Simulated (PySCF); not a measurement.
Here is a job for PySCF.
```python
from pyscf import gto, scf, dft

mol = gto.Mole()
mol.atom = '''
    C    -0.000000   -0.000000   -0.593373
    N     0.000000    0.000000    0.508605
'''
mol.basis = '6-311g**'
mol.charge = 1
mol.spin = 0
mol.verbose = 4
mol.build()

mf = dft.RKS(mol)
mf.xc = 'camb3lyp'
mf = mf.density_fit(auxbasis='def2-universal-jkfit')
mf.kernel()
```

Problem. What Mulliken (on the basis functions themselves) charges in atom order does PySCF with DF-CAMB3LYP/6-311G** give?

Solution. C1 0.77, N2 0.23
